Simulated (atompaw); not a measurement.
**How hard is this niobium (Nb) PAW (atompaw) potential?**

| Item | Value |
| --- | --- |
| Element | niobium (Nb) |
| Generator | atompaw 4.2.0.5 |
| Type | PAW |
| Functional | LDA (PW92) |
| Relativity | scalar-relativistic |
| Frozen core | [Ar] 3d10 |
| Valence charge | 13 |
| Reference configuration | 4s2 4p6 4d4 5s1 5p0 |
| Partial waves | 4s (bound): rc 1.28 bohr; 5s (bound): rc 2.10 bohr; 4p (bound): rc 1.58 bohr; 5p (bound, empty): rc 1.86 bohr; 4d (bound): rc 2.10 bohr; 4d channel at 0.9 Ry: rc 1.82 bohr |
| Local potential | troulliermartins scheme with l = 3 at 0 Ry, radius 1.82 bohr |
| Core correction | smooth core density matched at 1.32 bohr |
| Augmentation charge | sinc compensation charge, radius 1.82 bohr; PAW radius 2.10 bohr; waves and projectors: custom polynom2 7 10 vanderbiltortho |

The pseudo-atom Hamiltonian at the reference potential is diagonalised in spherical Bessel functions j_l(qr) that vanish at 20 bohr, with q² up to the cutoff. All-electron valence levels (Ry): 4s -4.2970, 5s -0.3083, 4p -2.5439, 5p -0.0897, 4d -0.2358.

How do the lowest levels (Ry) of each channel move with the cutoff, and are there ghosts?

```
cutoff (Ry)     s #1     s #2     p #1     p #2    p #3     d #1     d #2    d #3    f #1    f #2  Σ f·Δε (mRy)
          8  -4.2213  -0.3056  -1.9221  -0.0633  0.0568  -1.3051   0.0087  0.0817  0.1044  0.2213        4862.5
         15  -4.2933  -0.3082  -2.5127  -0.0887  0.0494  -2.2337  -0.1293  0.0598  0.1043  0.2212         620.4
         25  -4.2954  -0.3083  -2.5435  -0.0897  0.0491  -2.5706  -0.2357  0.0543  0.1043  0.2212           5.7
         45  -4.2969  -0.3083  -2.5437  -0.0897  0.0491  -2.7673  -0.2357  0.0543  0.1043  0.2212           1.7
         60  -4.2969  -0.3083  -2.5438  -0.0897  0.0491  -2.7705  -0.2357  0.0543  0.1043  0.2212           1.0
         90  -4.2969  -0.3083  -2.5438  -0.0897  0.0491  -2.7727  -0.2357  0.0543  0.1043  0.2212           0.8
        400  -4.2970  -0.3083  -2.5439  -0.0897  0.0491  -2.7898  -0.2357  0.0543  0.1043  0.2212           0.0
```

Result: ghost state, extra bound levels that the all-electron valence spectrum of the same l lacks: d at -38.0 eV (a true bound ghost makes a file unfit for plane-wave use); 10 mRy is reached at 25 Ry and 1 mRy at 70 Ry.

Timing: the atompaw run behind this took 7.2 s of wall time on one thread (processor not recorded).
